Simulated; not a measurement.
Species: the lanthanum ion La+. Configuration: [Xe] 4f1 6s1 (not the ground configuration). Calculated with a radial shooting solver on a logarithmic mesh with Libxc functionals: scalar-relativistic Kohn-Sham, r2SCAN, spin-polarised, spherical densities, finite nucleus; open shells are filled with parallel spins first (spin-orbit coupling, left out, can overturn this in heavy ions); meta-GGA in the generalised Kohn-Sham scheme; Fermi nuclear charge, rms radius 4.855 fm.

Unscreened Slater integrals over Kohn-Sham orbitals (eV). They are taken over the spin-up orbitals.

| integral | value |
|---|---|
| F0(4f,4f) | 18.858 |
| F2(4f,4f) | 8.2821 |
| F4(4f,4f) | 5.0772 |
| F6(4f,4f) | 3.6208 |
| F0(4f,6s) | 7.2920 |
| G3(4f,6s) | 0.50514 |
| F0(4f,5p) | 14.696 |
| F2(4f,5p) | 5.8120 |
| G2(4f,5p) | 3.8873 |
| G4(4f,5p) | 2.8169 |
| F0(4f,5s) | 16.269 |
| G3(4f,5s) | 3.9906 |
| F0(6s,6s) | 5.7793 |
| F0(6s,5p) | 7.1113 |
| G1(6s,5p) | 0.55492 |
| F0(6s,5s) | 7.2232 |
| G0(6s,5s) | 0.30525 |
| F0(5p,5p) | 13.246 |
| F2(5p,5p) | 7.1397 |
| F0(5p,5s) | 14.171 |
| G1(5p,5s) | 9.4848 |
| F0(5s,5s) | 15.377 |

Derived for the open shells (J is the average intra-shell exchange parameter used in DFT+U). 4f: F4/F2 = 0.613, F6/F2 = 0.437, J = (286 F2 + 195 F4 + 250 F6)/6435 = 0.6626 eV.

The calculation behind this took 0.17 s of wall time on one thread (processor not recorded).
